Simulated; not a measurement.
Reaction (cleavage of the Al–B bond): `C[B]([GeH3])[AlH][F]` + `O[SiH3]` → `[F][AlH][O][SiH3]` + `C[BH][GeH3]`

Isolated molecules relaxed with PBE0-D4/def2-TZVP; ΔE leaves out vibrations. CCSD(T)/CBS adds triple-zeta CCSD(T) − MP2 to the extrapolated MP2 energy (def2 sets, frozen cores). This one scheme is used for every species. Functionals use def2-TZVPP. For Ge outer-core shells are correlated without core-valence functions, which leaves a few kJ/mol of doubt a bond. Scalar relativity is left out up to krypton. One conformer a species, not always the lowest.

(1) Is it downhill or uphill in electronic energy at CCSD(T)/CBS, and by how much? (Estimate.)

(2) What do these levels give: LDA (SPW92), PBE-D4, revPBE-D4, BHLYP-D4, CAM-B3LYP-D4, RPA@PBE/def2-TZVPP, MP2/def2-SVP, HF/def2-TZVPP, SCS-MP2/def2-TZVPP, CCSD/def2-TZVPP, SCS-MP2/def2-QZVPP, CCSD/CBS(def2)? (Best estimate.)

Largest T1 diagnostic among the species: 0.013.

Answers

(1) The calculation gave: Downhill: ΔE = -45.7 kcal/mol.

(2) The program gave: LDA (SPW92) -41.1, PBE-D4 -40.3, revPBE-D4 -40.2, BHLYP-D4 -48.5, CAM-B3LYP-D4 -47.8, RPA@PBE/def2-TZVPP -45.0, MP2/def2-SVP -48.2, HF/def2-TZVPP -51.7, SCS-MP2/def2-TZVPP -48.5, CCSD/def2-TZVPP -47.0, SCS-MP2/def2-QZVPP -48.5, CCSD/CBS(def2) -46.6 kcal/mol.

From BLYP to BHLYP (50 % exact exchange), in def2-TZVPP and without D4, ΔE moves by −3.8 kcal/mol. Leaving LDA and LC-ωPBE aside and taking each functional with its dispersion term where it has one, the values spread over 8.2 kcal/mol, from BHLYP-D4 to revPBE-D4. In def2-TZVPP, CCSD(T) changes the Hartree–Fock value by +5.7 kcal/mol (the triples alone add +0.9 kcal/mol) and MP2 changes it by +3.8 kcal/mol.

Wall-clock times of runs on species here (6 to 12 atoms): revPBE-D4/def2-TZVPP single point (4 runs), 0.8 to 3.4 s each on 2 to 4 threads; PBE0-D4/def2-TZVPP single point (4 runs), 1 to 6 s each on 2 to 4 threads; CCSD(T)/def2-QZVPP single point, 15 s on one NVIDIA H100 GPU, with 2 threads; PBE0-D4/def2-TZVP vibrational analysis (4 runs), 22 s to 4.2 min each on 2 to 4 threads. They ran on AMD EPYC 7R13 or Arm Neoverse V1 (where recorded). Some hosts and some GPUs were shared, so the times are rough. The program was a development build.
